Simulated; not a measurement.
The numbers below are computed, except where a source is named.
All-electron atom: the einsteinium ion Es2+ in [Rn] 5f10.5 7s0.5 (fractional occupations, a model configuration). Level of theory: scalar-relativistic Kohn-Sham, r2SCAN, spin-unpolarised, spherical densities, finite nucleus; meta-GGA in the generalised Kohn-Sham scheme; Fermi nuclear charge, rms radius 5.85 fm (estimated from 0.836 A^(1/3) + 0.57 fm) (a radial shooting solver on a logarithmic mesh with Libxc functionals).

Unscreened Slater integrals over Kohn-Sham orbitals (cm^-1).

| integral | value |
|---|---|
| F0(7s,7s) | 60759 |
| F0(7s,5f) | 76692 |
| G3(7s,5f) | 4532.6 |
| F0(7s,6p) | 73819 |
| G1(7s,6p) | 7993.9 |
| F0(7s,6s) | 75750 |
| G0(7s,6s) | 3193.3 |
| F0(5f,5f) | 179820 |
| F2(5f,5f) | 88417 |
| F4(5f,5f) | 57503 |
| F6(5f,5f) | 42149 |
| F0(5f,6p) | 140460 |
| F2(5f,6p) | 60947 |
| G2(5f,6p) | 39362 |
| G4(5f,6p) | 29034 |
| F0(5f,6s) | 163530 |
| G3(5f,6s) | 50118 |
| F0(6p,6p) | 123720 |
| F2(6p,6p) | 67611 |
| F0(6p,6s) | 135930 |
| G1(6p,6s) | 83254 |
| F0(6s,6s) | 154610 |

Derived for the open shells (J is the average intra-shell exchange parameter used in DFT+U). 5f: F4/F2 = 0.650, F6/F2 = 0.477, J = (286 F2 + 195 F4 + 250 F6)/6435 = 7310 cm^-1.

Run time: the calculation behind this took 0.16 s of wall time on one thread (processor not recorded).
